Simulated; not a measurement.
```yaml
crystal:
  periodic: [false, false, false]
  atoms:
    - {symbol: C, position_ang: [7.064132, 0.741743, 0.575295]}
    - {symbol: C, position_ang: [5.685705, 0.731165, 1.225160]}
    - {symbol: C, position_ang: [4.706508, -0.199353, 0.514934]}
    - {symbol: C, position_ang: [3.335953, -0.197585, 1.156520]}
    - {symbol: O, position_ang: [2.509659, -1.096594, 0.421288]}
    - {symbol: C, position_ang: [1.187398, -1.102685, 0.640895]}
    - {symbol: C, position_ang: [0.576256, -0.475424, 1.720783]}
    - {symbol: C, position_ang: [-0.825846, -0.478908, 1.822892]}
    - {symbol: C, position_ang: [-1.608719, -1.113698, 0.876174]}
    - {symbol: S, position_ang: [-3.388498, -1.022672, 0.962525]}
    - {symbol: C, position_ang: [-3.833316, 0.735765, 1.326896]}
    - {symbol: C, position_ang: [-4.605476, 0.707263, 2.637755]}
    - {symbol: C, position_ang: [-3.949617, -0.329680, 3.551115]}
    - {symbol: C, position_ang: [-3.749758, -1.583310, 2.703172]}
    - {symbol: C, position_ang: [-1.023071, -1.812719, -0.227826]}
    - {symbol: C, position_ang: [-1.768240, -2.485648, -1.229626]}
    - {symbol: C, position_ang: [-1.132669, -3.109349, -2.283791]}
    - {symbol: C, position_ang: [0.275034, -3.086515, -2.393408]}
    - {symbol: C, position_ang: [1.031794, -2.440415, -1.437382]}
    - {symbol: C, position_ang: [0.406225, -1.800548, -0.338129]}
    - {symbol: H, position_ang: [7.514062, -0.264462, 0.579702]}
    - {symbol: H, position_ang: [7.005413, 1.072470, -0.474156]}
    - {symbol: H, position_ang: [7.753663, 1.419172, 1.101548]}
    - {symbol: H, position_ang: [5.272835, 1.756729, 1.236664]}
    - {symbol: H, position_ang: [5.776347, 0.429717, 2.285130]}
    - {symbol: H, position_ang: [5.095695, -1.233047, 0.510530]}
    - {symbol: H, position_ang: [4.592151, 0.099287, -0.541744]}
    - {symbol: H, position_ang: [2.886667, 0.813079, 1.126899]}
    - {symbol: H, position_ang: [3.390268, -0.518055, 2.215034]}
    - {symbol: H, position_ang: [1.162102, 0.051827, 2.474019]}
    - {symbol: H, position_ang: [-1.283620, 0.063623, 2.653205]}
    - {symbol: H, position_ang: [-4.390005, 1.103036, 0.448224]}
    - {symbol: H, position_ang: [-2.878308, 1.279211, 1.373202]}
    - {symbol: H, position_ang: [-5.656995, 0.431076, 2.447400]}
    - {symbol: H, position_ang: [-4.614126, 1.714018, 3.085005]}
    - {symbol: H, position_ang: [-2.980746, 0.043782, 3.921783]}
    - {symbol: H, position_ang: [-4.565900, -0.555454, 4.436229]}
    - {symbol: H, position_ang: [-4.678098, -2.170455, 2.619843]}
    - {symbol: H, position_ang: [-2.936515, -2.249607, 3.023033]}
    - {symbol: H, position_ang: [-2.857939, -2.466828, -1.189362]}
    - {symbol: H, position_ang: [-1.729972, -3.604277, -3.054241]}
    - {symbol: H, position_ang: [0.763259, -3.570129, -3.243894]}
    - {symbol: H, position_ang: [2.119598, -2.399073, -1.511781]}
    - {symbol: O, position_ang: [-2.931221, 0.110355, -1.283643]}
    - {symbol: S, position_ang: [-3.404368, 1.296922, -2.068129]}
    - {symbol: O, position_ang: [-3.301943, 1.153435, -3.521852]}
    - {symbol: O, position_ang: [-4.632912, 1.907464, -1.516462]}
    - {symbol: C, position_ang: [-2.089178, 2.570391, -1.653407]}
    - {symbol: F, position_ang: [-2.169673, 3.596833, -2.514558]}
    - {symbol: F, position_ang: [-2.330836, 3.048900, -0.400586]}
    - {symbol: C, position_ang: [-0.619562, 2.082152, -1.616162]}
    - {symbol: F, position_ang: [-0.441386, 1.316661, -0.520602]}
    - {symbol: F, position_ang: [0.164663, 3.185893, -1.476898]}
    - {symbol: C, position_ang: [-0.091038, 1.308724, -2.847415]}
    - {symbol: F, position_ang: [-0.586059, 0.063973, -2.854906]}
    - {symbol: F, position_ang: [-0.446543, 1.952577, -3.970957]}
    - {symbol: C, position_ang: [1.459006, 1.183097, -2.867820]}
    - {symbol: F, position_ang: [1.806193, 0.255994, -3.760136]}
    - {symbol: F, position_ang: [2.032672, 2.333515, -3.205336]}
    - {symbol: F, position_ang: [1.928922, 0.806621, -1.668656]}
basis:
  gaussian: {orbitals: def2-SVP, fitting: {mean_field: def2-universal-jkfit}}
hamiltonian: {xc: {name: BHLYP}, dispersion: d3bj}
output: {forces: true}
```

```sh
$ dft run in.yaml --threads 2 --pin off --events-out ev --progress --plain --max-ram 20480MiB --backend cuda --devices 0, --max-vram 18GiB
```

Shortened log:

```
Functional definition: BHLYP
3321 factors; integrals over basis functions are off by at most 2.5e-1 eV
mean field evaluation 1: about -77390.5210 eV, gradient 1.2e2 eV
mean field evaluation 2: about -77384.0624 eV, gradient 1.4e2 eV
mean field evaluation 4: about -77419.7267 eV, gradient 6.7e0 eV
mean field evaluation 8: about -77419.8168 eV, gradient 7.3e-1 eV
mean field evaluation 16: about -77419.8179 eV, gradient 5.5e-4 eV
mean field -77419.81790282 eV, -2845.1258308913 hartree, gradient 3.2e-5 eV, S^2 0.000000; 0 other end points of the search recorded, 0 dependent functions left out
reference -77419.81827398 eV, -2845.1258445312 hartree; 150, 150 occupied and 491, 491 virtual orbitals, 3321 factors
Total energy: -77422.95717871 eV, -2845.2411971525 hartree
Atom 0 force     0.111633    -0.001289    -0.050585 eV/Å
Atom 1 force    -0.060373     0.071824     0.111605 eV/Å
Atom 2 force     0.012537    -0.076010    -0.110410 eV/Å
Atom 3 force    -0.231650    -0.126573    -0.085027 eV/Å
Atom 4 force    -0.264788     0.395203     0.497165 eV/Å
Atom 5 force    -0.000083     0.100137     0.162521 eV/Å
Atom 6 force     0.184559    -0.176153    -0.294762 eV/Å
Atom 7 force    -0.235381    -0.202464    -0.321474 eV/Å
Atom 8 force     0.295596     0.179542     0.266135 eV/Å
Atom 9 force     0.123449     0.089504     0.569333 eV/Å
Atom 10 force     0.104953     0.116707    -0.327698 eV/Å
Atom 11 force    -0.089420     0.091730     0.049254 eV/Å
Atom 12 force     0.025845     0.024180     0.115601 eV/Å
Atom 13 force     0.009474    -0.191616    -0.222898 eV/Å
Atom 14 force     0.363310     0.006797    -0.008054 eV/Å
Atom 15 force     0.120980    -0.139028    -0.252587 eV/Å
Atom 16 force    -0.161569     0.180375     0.297620 eV/Å
Atom 17 force     0.206996     0.172262     0.255553 eV/Å
Atom 18 force    -0.162288    -0.165640    -0.242207 eV/Å
Atom 19 force    -0.297471     0.039271     0.075252 eV/Å
Atom 20 force    -0.120707     0.250588     0.005662 eV/Å
Atom 21 force     0.004748    -0.079355     0.261216 eV/Å
Atom 22 force    -0.177217    -0.165316    -0.123684 eV/Å
Atom 23 force     0.122739    -0.287139    -0.016104 eV/Å
Atom 24 force    -0.013987     0.074130    -0.298054 eV/Å
Atom 25 force    -0.114318     0.302971     0.011336 eV/Å
Atom 26 force     0.031629    -0.078668     0.310715 eV/Å
Atom 27 force     0.164945    -0.347593    -0.004469 eV/Å
Atom 28 force    -0.020340     0.090034    -0.363094 eV/Å
Atom 29 force    -0.199188    -0.186940    -0.267767 eV/Å
Atom 30 force     0.161586    -0.192703    -0.298667 eV/Å
Atom 31 force     0.175770    -0.137297     0.394098 eV/Å
Atom 32 force    -0.361137    -0.176069     0.012592 eV/Å
Atom 33 force     0.316554     0.073565     0.051142 eV/Å
Atom 34 force     0.010068    -0.299166    -0.129261 eV/Å
Atom 35 force    -0.291852    -0.116480    -0.123817 eV/Å
Atom 36 force     0.177714     0.064581    -0.273785 eV/Å
Atom 37 force     0.288223     0.191753     0.046067 eV/Å
Atom 38 force    -0.260618     0.233161    -0.094405 eV/Å
Atom 39 force     0.388964    -0.018918    -0.037543 eV/Å
Atom 40 force     0.190003     0.159309     0.251053 eV/Å
Atom 41 force    -0.155580     0.159032     0.278499 eV/Å
Atom 42 force    -0.374542    -0.017764     0.025393 eV/Å
Atom 43 force    -0.546769     1.292595    -0.784238 eV/Å
Atom 44 force    -0.209464    -0.362441    -0.090515 eV/Å
Atom 45 force    -0.108583     0.161860     1.476458 eV/Å
Atom 46 force     1.225798    -0.642898    -0.515948 eV/Å
Atom 47 force    -0.233393     0.478990     0.166332 eV/Å
Atom 48 force     0.054752    -0.677941     0.598031 eV/Å
Atom 49 force     0.163180    -0.321475    -0.856762 eV/Å
Atom 50 force     0.367148     0.174341     0.468808 eV/Å
Atom 51 force    -0.094157     0.593270    -0.773381 eV/Å
Atom 52 force    -0.553899    -0.796436    -0.068186 eV/Å
Atom 53 force    -0.220823    -0.269254    -0.438118 eV/Å
Atom 54 force     0.346135     0.927678    -0.036661 eV/Å
Atom 55 force     0.234861    -0.467738     0.776636 eV/Å
Atom 56 force     0.553326    -0.129284    -0.026462 eV/Å
Atom 57 force    -0.228900     0.704238     0.682095 eV/Å
Atom 58 force    -0.417128    -0.861890     0.263924 eV/Å
Atom 59 force    -0.331849     0.311910    -0.943473 eV/Å
Dipole moment:     0.657520    -1.121949     2.471136 e Å
```

Hardware: 2 threads of AMD EPYC 7R13 on a shared host and a share (18 GiB) of an NVIDIA H100 80GB HBM3. Wall time 8.5 s, peak host memory 1.9 GiB.
